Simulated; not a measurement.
A set of 12 reactions (redistribution), with CCSD(T)/CBS values in kJ/mol:

| reaction | ΔE |
| --- | --- |
| `[SiH3]C[O][ZnH]` + `CS[CH2][SnH3]` → `CS[CH2][ZnH]` + `[SiH3]C[O][SnH3]` | 28.5 |
| `[SiH3][SiH2][GeH2][GeH2][SiH2][GeH3]` + `B[SiH2][GeH3]` → `[GeH3][SiH2][GeH2][SiH2][GeH3]` + `[BH2][GeH2][SiH2][SiH3]` | 6.1 |
| `F[SiH2]O[SiH3]` + `NC[O][GeH3]` → `NCO[SiH3]` + `F[SiH2][O][GeH3]` | 1.7 |
| `CO[SiH2]S[SiH2]F` + `C[S][AlH2]` → `F[SiH2][S][AlH2]` + `CO[SiH2]SC` | -14.5 |
| `[NH2][SnH2][SiH2]O` + `B[SiH]1CO1` → `O[SiH2][SiH]1CO1` + `[BH2][SnH2][NH2]` | 29.3 |
| `C[CH2][Cd][F]` + `[OH][Al]([F])[SeH]` → `C[CH2][Cd][OH]` + `[F][Al]([F])[SeH]` | -7.2 |
| `[SiH3][SiH2][GeH2][GeH2][SiH2][GeH3]` + `[SiH3][SiH2][GeH2][SiH2][SiH3]` → `[SiH3][SiH2][GeH2][GeH2][SiH2][SiH3]` + `[SiH3][SiH2][GeH2][SiH2][GeH3]` | 0.1 |
| `BC[SiH](C)Cl` + `C=[N][GeH2][CH3]` → `C=N[SiH](C)Cl` + `B[CH2][GeH2][CH3]` | -39.2 |
| `C[N](C)[GaH][Br]` + `[SH][Mg][Cl]` → `[Cl][GaH][Br]` + `C[N](C)[Mg][SH]` | 91.9 |
| `[CH2]1[S][GeH2]1` + `BC(F)([SiH3])[SiH3]` → `[SiH3][GeH]1[CH2][S]1` + `BC(F)[SiH3]` | -21.7 |
| `CS[SiH](O)S` + `BB(N)[SiH3]` → `CS[SiH](N)O` + `BB([SiH3])S` | 25.9 |
| `[OH][Ga]([F])[Cl]` + `C[N]=[Mo](=[O])([OH])[N](C)C` → `C[N](C)[Ga]([OH])[Cl]` + `C[N]=[Mo](=[O])([OH])[F]` | -16.1 |

Computed with an electronic-structure code on PBE0-D4/def2-TZVP structures; ΔE is electronic, products minus reactants. CCSD(T)/CBS is the MP2 limit (def2-TZVPP, def2-QZVPP) plus CCSD(T) − MP2 in def2-TZVPP, frozen cores. Functionals use def2-TZVPP. B3LYP here is the variant with VWN-RPA as its local correlation; programs differ in this. def2 core potentials past Kr. For Br, Cd, Ga, Ge, Mg, Mo, Se, Sn outer-core shells are correlated without core-valence functions, which leaves a few kJ/mol of doubt a bond. Scalar relativity is left out up to krypton. One conformer a species, not always the lowest.

(1) Give the mean, mean absolute and largest difference (level minus CCSD(T)/CBS, kJ/mol) for: PBE-D4, r2SCAN-D4, PBE0-D4, B3LYP-D4, ωB97M-V, PBE0, B3LYP, HF/def2-TZVPP, MP2/def2-TZVPP, CCSD/def2-TZVPP, MP2/def2-QZVPP, HF/CBS(def2), MP2/CBS(def2), CCSD/CBS(def2). (An estimate is asked.)

The largest T1 diagnostic in the set is 0.022, for `C[N]=[Mo](=[O])([OH])[F]` (customary mark 0.02).

CCSD(T)/CBS is a level of theory with its own doubt, and the functionals carry their triple-zeta basis error, so these figures describe this set and don't rank the functionals.

## Answers

(1) The calculation gave: 
```json
{"level": "PBE-D4", "mean": "1.0", "mean absolute": "4.6", "largest": "15.2"}
{"level": "r2SCAN-D4", "mean": "0.8", "mean absolute": "2.7", "largest": "10.0"}
{"level": "PBE0-D4", "mean": "0.6", "mean absolute": "3.2", "largest": "6.7"}
{"level": "B3LYP-D4", "mean": "1.1", "mean absolute": "3.2", "largest": "6.6"}
{"level": "ωB97M-V", "mean": "0.4", "mean absolute": "2.8", "largest": "5.8"}
{"level": "PBE0", "mean": "-0.6", "mean absolute": "3.7", "largest": "-8.6"}
{"level": "B3LYP", "mean": "-1.0", "mean absolute": "3.9", "largest": "-9.5"}
{"level": "HF/def2-TZVPP", "mean": "-2.0", "mean absolute": "5.5", "largest": "-19.4"}
{"level": "MP2/def2-TZVPP", "mean": "0.9", "mean absolute": "2.4", "largest": "13.6"}
{"level": "CCSD/def2-TZVPP", "mean": "-0.2", "mean absolute": "1.6", "largest": "-7.0"}
{"level": "MP2/def2-QZVPP", "mean": "0.7", "mean absolute": "1.9", "largest": "10.2"}
{"level": "HF/CBS(def2)", "mean": "-1.7", "mean absolute": "5.3", "largest": "-19.9"}
{"level": "MP2/CBS(def2)", "mean": "0.4", "mean absolute": "1.6", "largest": "6.9"}
{"level": "CCSD/CBS(def2)", "mean": "-0.7", "mean absolute": "1.1", "largest": "-4.5"}
```

Wall times of runs on species here (4 to 20 atoms): PBE-D4/def2-TZVPP single point (47 runs), 0.7 to 12 s each on 2 to 8 threads, plus one NVIDIA H100 GPU for 10 of the runs; B3LYP-D4/def2-TZVPP single point (47 runs), 1.1 to 11 s each on 2 to 8 threads, plus one NVIDIA H100 GPU for 10 of the runs; B97M-V/def2-TZVPP single point (30 runs), 2 to 24 s each on 2 to 8 threads, plus one NVIDIA H100 GPU for 8 of the runs; wB97M-V/def2-TZVPP single point (47 runs), 2.8 to 21 s each on 2 to 8 threads, plus one NVIDIA H100 GPU for 10 of the runs; PBE0-D4/def2-TZVP relaxation (47 runs), 5 s to 2.5 min each on 2 to 8 threads, plus one NVIDIA H100 GPU for 10 of the runs; PBE0-D4/def2-TZVP vibrational analysis (23 runs), 15 s to 3.1 min each on 2 to 8 threads, plus one NVIDIA H100 GPU for one of the runs. They ran on various AMD EPYC, Arm Neoverse and Intel Xeon processors (where recorded). Some hosts and some GPUs were shared with other jobs. The program was a development build.
